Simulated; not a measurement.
`C[Si]C(C)C` + H₂ → `CC[Si]C` + CH₄ at 600 K and 1 bar (hydrogenolysis of a C–C bond).

Gas-phase electronic energies from the program, PBE0-D4/def2-TZVP geometries. CCSD(T)/CBS is the MP2 limit (def2-TZVPP, def2-QZVPP) plus CCSD(T) − MP2 in def2-TZVPP, frozen cores. This one scheme is used for every species. Each species was taken in one conformer, which may not be the lowest.

| species | CCSD(T)/CBS energy (Eh) | H − E (kJ/mol) | S (J/(mol·K)) |
| --- | --- | --- | --- |
| `C[Si]C(C)C` | -447.26089 | 410.8 | 473.6 |
| H₂ | -1.17544 | 43.9 | 150.8 |
| `CC[Si]C` | -408.00123 | 322.8 | 425.5 |
| CH₄ | -40.46206 | 140.4 | 215.7 |

H − E and S are ideal-gas, rigid-rotor, harmonic terms from PBE0-D4/def2-TZVP, for one conformer and one mirror image of each species. For small species the MP2-based limit differs from directly extrapolated CCSD(T) by up to some mEh (0.8 for H₂); such offsets cancel only in part. 1 Eh = 2625.50 kJ/mol, R = 8.31446 J/(mol·K).

Question: By hand: ΔE, ΔH, ΔS and ΔG.

Answer: ΔE = (-408.00123) + (-40.46206) − (-447.26089) − (-1.17544) = -0.02696 Eh = -70.8 kJ/mol. Δ(H − E) = 322.8 + 140.4 − 410.8 − 43.9 = 8.5, so ΔH = -62.3 kJ/mol. ΔS = 425.5 + 215.7 − 473.6 − 150.8 = 16.8 J/(mol·K). ΔG = -62.3 − 600 × (16.8)/1000 = -72.4 kJ/mol.

Question: By hand: the equilibrium constant, and the temperature at which ΔG would vanish if ΔH and ΔS stayed fixed.

Answer: log₁₀ K = −ΔG/(RT ln 10) = 6.3. ΔH and −TΔS have one sign here, so there is no such temperature.

ΔH outweighs TΔS. A doubt of 5 kJ/mol in ΔE shifts log₁₀ K by 0.4 here. Other conformers and mirror images would add mixing entropy, several J/(mol·K) or more a flexible species. These are equilibria of isolated gas molecules and say nothing of rates. Largest T1 diagnostic: 0.011 (customary marks: 0.02 for closed shells, 0.045 for open ones).

Wall-clock times of runs on species here (2 to 15 atoms): PBE0-D4/def2-TZVPP single point (4 runs), 0.05 to 4 s each; PBE0-D4/def2-TZVP relaxation (4 runs), 0.15 to 68 s each; MP2/def2-QZVPP single point (2 runs), 29 to 44 s each; PBE0-D4/def2-TZVP vibrational analysis (4 runs), 0.15 s to 4.3 min each. They ran on 2 to 4 threads of Arm Neoverse V1 (where recorded). Some hosts were shared with other jobs. The program was a development build.
